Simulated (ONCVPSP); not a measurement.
**Pseudopotential generation for antimony (Sb): ONCV, PBE, non-relativistic.**

ONCVPSP 4.0.1 was run on this input:

```
# ATOM AND REFERENCE CONFIGURATION
# atsym  z   nc   nv     iexc    psfile
  Sb 51.00    9    1        4      upf
#
#   n    l    f
    1    0    2.00
    2    0    2.00
    2    1    6.00
    3    0    2.00
    3    1    6.00
    3    2   10.00
    4    0    2.00
    4    1    6.00
    4    2   10.00
    5    0    2.00
#
# PSEUDOPOTENTIAL AND OPTIMIZATION
# lmax
    2
#
#   l,   rc,      ep,       ncon, nbas, qcut
    0    1.45    0.00    3    8    4.30
    1    1.45    0.07    4    8    5.00
    2    1.60    0.14    4    9    5.80
#
# LOCAL POTENTIAL
# lloc, lpopt,  rc(5),   dvloc0
    0    5    1.45    0.00
#
# VANDERBILT-KLEINMAN-BYLANDER PROJECTORs
# l, nproj, debl
    0    0    2.80
    1    2    4.00
    2    2    3.00
#
# MODEL CORE CHARGE
# icmod, fcfact, rcfact
    3    3.25    1.70
#
# LOG DERIVATIVE ANALYSIS
# epsh1, epsh2, depsh
   -3.00    5.00    0.02
#
# OUTPUT GRID
# rlmax, drl
    6.00    0.01
#
# TEST CONFIGURATIONS
# ncnf
    4
# nvcnf
#   n    l    f
    2
    5    0    2.00
    5    1    3.00
#
    2
    5    0    2.00
    5    1    2.00
#
    2
    5    0    2.00
    5    1    1.00
#
    2
    5    0    2.00
    5    1    2.50
#
```

Command:

```bash
oncvpspnr.x < Sb.dat > Sb.out
```

Resulting log (shortened: citation, most of the input echo, consistency checks and plot data are left out):

```
ONCVPSP  (Optimized Norm-Conservinng Vanderbilt PSeudopotential)
scalar-relativistic version 4.0.1

#   n    l    f        energy (Ha)
    1    0    2.00    -1.0730982E+03
    2    0    2.00    -1.6039465E+02
    2    1    6.00    -1.5035007E+02
    3    0    2.00    -3.2221790E+01
    3    1    6.00    -2.8052106E+01
    3    2   10.00    -2.0314007E+01
    4    0    2.00    -6.1383900E+00
    4    1    6.00    -4.7266875E+00
    4    2   10.00    -2.3624822E+00
    5    0    2.00    -1.3767737E+00

Reference configufation results
  iterations    22
  all-electron total energy (Ha)   -6.31360305D+03

Begin loop to  construct optimized pseudo wave functions
and semi-local pseudopoentials for all angular momenta

Calculating optimized projector #   1

 for l=   0

    Fraction of norm inside rc  0.143466
    Optimizing pswf for qcut=   4.30 a_B^-1,  ecut=   9.26 Ha
    Residual kinetic energy error=  4.17D-03 Ha
 ERROR pspot:  first pseudo wave function has node,          program will stop
 ERROR pspot: try changing psp parameters for this l
```

oncvpspnr.x prints “scalar-relativistic version” in its banner although the run is non-relativistic.

The run stopped because the optimised pseudo-wave of the first projector has a node, so the radial equation cannot be inverted for a potential.

The run took about 0.22 s on one core of a shared server CPU.
